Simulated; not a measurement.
Species: Ac18+. Configuration: [Xe] 4f14 5d3. Method: scalar-relativistic Kohn-Sham, SCAN, spin-polarised, spherical densities, finite nucleus; open shells are filled with parallel spins first (spin-orbit coupling, left out, can overturn this in heavy ions); meta-GGA in the generalised Kohn-Sham scheme; Fermi nuclear charge, rms radius 5.6697 fm; computed with a radial shooting solver on a logarithmic mesh with Libxc functionals.

Radial electron density D(r) = 4 pi r^2 rho(r):

| r (bohr) | D(r) (e/bohr) | spin D(r) |
|---|---|---|
| 0.00165 | 35.43 | -0.000234 |
| 0.002165 | 48.83 | -0.000318 |
| 0.00282 | 64.82 | -0.000414 |
| 0.003701 | 83.59 | -0.000522 |
| 0.004819 | 102.1 | -0.000622 |
| 0.006326 | 118.1 | -0.000706 |
| 0.008303 | 126.7 | -0.000741 |
| 0.01081 | 125.5 | -0.000632 |
| 0.01419 | 117.2 | 0.000178 |
| 0.01848 | 112.2 | 0.00372 |
| 0.02426 | 122.9 | 0.0178 |
| 0.03158 | 149.7 | 0.0610 |
| 0.04146 | 172.0 | 0.176 |
| 0.05398 | 163.6 | 0.395 |
| 0.07085 | 138.7 | 0.693 |
| 0.093 | 143.7 | 0.810 |
| 0.1211 | 165.0 | 0.451 |
| 0.159 | 139.5 | -0.0275 |
| 0.207 | 100.1 | 0.504 |
| 0.2717 | 109.9 | 1.58 |
| 0.3538 | 107.8 | 0.895 |
| 0.4643 | 62.09 | 0.00737 |
| 0.6046 | 34.36 | 2.53 |
| 0.7936 | 22.62 | 5.14 |
| 1.042 | 8.666 | 3.22 |
| 1.356 | 1.406 | 0.744 |
| 1.78 | 0.07082 | 0.0500 |
| 2.318 | 0.001025 | 0.000875 |

D(r) has 4 maxima, at r = 0.00914, 0.0442, 0.124, 0.309 bohr, and minima at 0.0182, 0.0786, 0.221 bohr, inside which lie 1.85, 10.88, 30.12 electrons.

Timing: the calculation behind this took 0.24 s of wall time on one thread (processor not recorded).
